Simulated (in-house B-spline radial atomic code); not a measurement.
**BHandHLYP excitations of Ra⁸⁺**

Method: BHandHLYP. Computed with a B-spline radial code for spherical atoms: linear response of the closed shell [Xe] 4f14 5d10 6s2 with the functional's adiabatic kernel; scalar-relativistic (spin-free one-electron X2C), finite nucleus, no spin-orbit coupling, no double excitations, S, P, D and F terms only; shells from n = 4 respond. Only terms of natural parity with L up to 3 were computed.

Spin-orbit coupling is strong here, so these LS terms don't match observed levels.

Command:
```bash
python run_td.py task.json out
```
Settings (radii: box in bohr, nucleus in fm):
```
Z                        88
electrons                80
configuration            [Xe] 4f14 5d10 6s2
hamiltonian              x2c
method                   bhandhlyp
box_radius               11.59
rms_radius               5.7211
intervals                68
```

Time taken, with all properties: 6.3 s on 1 thread of Arm Neoverse N1 (shared host).

The lowest states, in the order of their Tamm-Dancoff energies; the method's threshold (minus the highest occupied level) is 123.40 eV. Labels give the largest channel, * marks a mixed state, and oscillator strengths are full-response dipole values. Semilocal kernels can invert the small singlet-triplet splittings of Rydberg terms. Energies in eV:

```
     state  full response  Tamm-Dancoff  oscillator strength
6s → 6p 3P         20.705        20.843                    -
6s → 6p 1P         25.262        25.798                  1.8
6s → 5f 3F          38.15         38.22                    -
6s → 5f 1F          39.81         39.84                    -
6s → 6d 3D          48.65         48.67                    -
6s → 6d 1D          50.27         50.31                    -
6s → 7s 3S              ?             ?                    -
6s → 7s 1S              ?             ?                    -
5d → 6p 3P          65.22         65.26                    -
5d → 6p 3F          65.76         65.82                    -
```

Problem. Where does 6s → 7s 3S lie?

Solution. At 56.97 eV in full response, 56.98 eV in Tamm-Dancoff.

Problem. Where does 6s → 7s 1S lie?

Solution. At 58.26 eV in full response, 58.32 eV in Tamm-Dancoff.

Problem. How large is the singlet-triplet splitting of 6s → 6p (P terms) in Tamm-Dancoff?

Solution. 4.96 eV, from the unrounded values.

Problem. What polarisabilities and dispersion coefficient does the method give?

Solution. Dipole 3.313 bohr³, quadrupole 4.292 bohr⁵, C6 12.92 hartree·bohr⁶ for two such species.
